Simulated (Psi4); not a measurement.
C5H15BN3, charge -1, singlet, geometry from GFN2-xTB (a state made from the parent by changing its charge) (a gas-phase anion, which may not be bound at this level), with bond 18-6 at 1.3 times its length. Base run: TPSS/STO-3G in Psi4.

Geometry (Å):
```xyz
24

C      0.8223    -1.8591    -1.8325
N     -0.2150    -1.1475    -1.1890
B     -0.1330    -0.2216    -0.2106
N     -1.3647     0.5118     0.1994
C     -1.5634     0.9848     1.5317
C     -2.5900     0.2329    -0.4813
N      1.0797     0.2856     0.5855
C      2.1828    -0.5824     0.8473
C      1.4967     1.6343     0.3671
H      1.0358    -2.8391    -1.3491
H      0.5247    -2.0999    -2.8756
H      1.8091    -1.3417    -1.9128
H     -2.2084     0.3079     2.1331
H     -2.0558     1.9771     1.5416
H     -0.5995     1.0657     2.0280
H     -3.1629     1.1589    -0.6783
H     -3.2551    -0.4432     0.0923
H     -2.2536    -0.3987    -1.6994
H      2.9856    -0.5344     0.0809
H      2.6606    -0.3274     1.8159
H      1.8278    -1.6094     0.8994
H      0.6252     2.2452     0.1419
H      1.9998     2.0488     1.2637
H      2.2174     1.7403    -0.4747
```
Charge -1, spin multiplicity 1.
All else is at Psi4's defaults (density fitting).
Base energy -383.87178 Eh.

Each row names what was changed in the base input (with any setting that the change needs).

```json
[
 {"change": "base", "ΔE vs base (µEh)": "0.0", "SCF cycles": "9", "grid points": "500414", "basis functions": "60", "outcome": "converged"},
 {"change": "dft_nuclear_scheme = stratmann", "ΔE vs base (µEh)": "-0.6", "SCF cycles": "9", "grid points": "463501", "basis functions": "60", "outcome": "converged"},
 {"change": "e_convergence = 1e-8", "ΔE vs base (µEh)": "0.0", "SCF cycles": "10", "grid points": "500414", "basis functions": "60", "outcome": "converged"},
 {"change": "cholesky_tolerance = 1e-6 (with scf_type cd)", "ΔE vs base (µEh)": "-", "SCF cycles": "-", "grid points": "-", "basis functions": "60", "outcome": "too little memory"},
 {"change": "guess = gwh", "ΔE vs base (µEh)": "0.0", "SCF cycles": "10", "grid points": "500414", "basis functions": "60", "outcome": "converged"},
 {"change": "guess = modhuckel", "ΔE vs base (µEh)": "0.0", "SCF cycles": "10", "grid points": "500414", "basis functions": "60", "outcome": "converged"},
 {"change": "basis_guess = sto-3g", "ΔE vs base (µEh)": "0.0", "SCF cycles": "1", "grid points": "500414", "basis functions": "60", "outcome": "converged"},
 {"change": "scf_type = cd", "ΔE vs base (µEh)": "-", "SCF cycles": "-", "grid points": "-", "basis functions": "60", "outcome": "too little memory"},
 {"change": "dft_radial_points = 50", "ΔE vs base (µEh)": "-51.0", "SCF cycles": "9", "grid points": "338995", "basis functions": "60", "outcome": "converged"},
 {"change": "guess = huckel", "ΔE vs base (µEh)": "0.0", "SCF cycles": "13", "grid points": "500414", "basis functions": "60", "outcome": "converged"},
 {"change": "dft_basis_tolerance = 1e-8", "ΔE vs base (µEh)": "0.0", "SCF cycles": "9", "grid points": "496791", "basis functions": "60", "outcome": "converged"},
 {"change": "dft_pruning_scheme = robust", "ΔE vs base (µEh)": "-0.1", "SCF cycles": "9", "grid points": "338792", "basis functions": "60", "outcome": "converged"},
 {"change": "scf_type = dfdirj+cosx", "ΔE vs base (µEh)": "0.0", "SCF cycles": "10", "grid points": "500414", "basis functions": "60", "outcome": "converged"}
]
```

A gas-phase anion may not be bound at this level; its values then depend on the basis.

- cholesky_tolerance = 1e-6 (with scf_type cd): ended with `Fatal Error: Disk algorithm for CD JK not implemented.`
- scf_type = cd: ended with `Fatal Error: Disk algorithm for CD JK not implemented.` Both stops come from the memory given to these runs: Psi4 keeps Cholesky vectors in memory alone, and scf_type cd is a valid setting that works in most runs.
- basis_guess = sto-3g: the guess is itself an SCF run in the same basis, and its cycles are not counted in the row.
- scf_type = dfdirj+cosx: TPSS has no exact exchange, so the COSX approximation does not enter the energy.
